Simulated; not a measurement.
Pb2+, configuration [Kr] 4d10 4f14 5s2 5p5 5d10 6s2 6d1 (not the ground configuration).

Calculated with a radial shooting solver on a logarithmic mesh with Libxc functionals: scalar-relativistic Kohn-Sham, PBE, spin-polarised, spherical densities, finite nucleus; open shells are filled with parallel spins first (spin-orbit coupling, left out, can overturn this in heavy ions); Fermi nuclear charge, rms radius 5.5012 fm.

Energy parts (eV):
total: -567948.37
kinetic: 641470.66
electron-nucleus: -1415419.08
Hartree: 216482.82
exchange-correlation: -10482.78

Orbitals (lengths in bohr, moments of r in powers of bohr; <r^-3> diverges for s and p1/2; r(90%) holds 90 % of the orbital's charge):
| orbital | occ. | eigenvalue (eV) | <r^-3> | r(90%) | <r> |
|---|---|---|---|---|---|
| 1s up | 1 | -88104.48 | - | 0.0294 | 0.01606 |
| 1s down | 1 | -88104.32 | - | 0.0294 | 0.01606 |
| 2s up | 1 | -15784.04 | - | 0.105 | 0.06761 |
| 2s down | 1 | -15783.94 | - | 0.105 | 0.06761 |
| 2p up | 3 | -13549.23 | 29550 | 0.100 | 0.06143 |
| 2p down | 3 | -13549.08 | 29550 | 0.100 | 0.06143 |
| 3s up | 1 | -3811.288 | - | 0.256 | 0.1746 |
| 3s down | 1 | -3811.182 | - | 0.256 | 0.1746 |
| 3p up | 3 | -3170.074 | 6857 | 0.264 | 0.1765 |
| 3p down | 3 | -3169.952 | 6856 | 0.264 | 0.1765 |
| 3d up | 5 | -2514.433 | 832.7 | 0.248 | 0.1599 |
| 3d down | 5 | -2514.308 | 832.7 | 0.248 | 0.1599 |
| 4s up | 1 | -885.3848 | - | 0.550 | 0.3843 |
| 4s down | 1 | -885.1874 | - | 0.550 | 0.3843 |
| 4p up | 3 | -675.1145 | 1686 | 0.594 | 0.4099 |
| 4p down | 3 | -674.9120 | 1686 | 0.593 | 0.4099 |
| 4d up | 5 | -431.2405 | 181.1 | 0.641 | 0.4309 |
| 4d down | 5 | -431.0051 | 181.2 | 0.641 | 0.4307 |
| 5s up | 1 | -172.2128 | - | 1.21 | 0.8496 |
| 5s down | 1 | -171.1405 | - | 1.21 | 0.8497 |
| 4f up | 7 | -161.9733 | 36.75 | 0.719 | 0.4533 |
| 4f down | 7 | -161.6691 | 36.81 | 0.718 | 0.4528 |
| 5p up | 3 | -113.3812 | 320.1 | 1.39 | 0.9671 |
| 5p down | 2 | -112.3397 | 319.4 | 1.39 | 0.9685 |
| 5d up | 5 | -46.9453 | 23.26 | 1.86 | 1.243 |
| 5d down | 5 | -46.1584 | 22.97 | 1.87 | 1.249 |
| 6s up | 1 | -32.6343 | - | 2.98 | 2.076 |
| 6s down | 1 | -32.2331 | - | 2.97 | 2.067 |
| 6d up | 1 | -10.3942 | 1.800 | 5.86 | 4.023 |

The highest occupied level is 6d up at -10.394 eV. The density falls to 0.001 e/bohr^3 at r = 4.54 bohr. The electron density at the nucleus is 2.956e+06 e/bohr^3 (large components only).

Run on one thread of a shared host, so times are rough (Intel(R) Xeon(R) Platinum 8375C CPU @ 2.90GHz): 0.33 s of CPU time, 0.33 s wall, 15 iterations on 2299 mesh points.
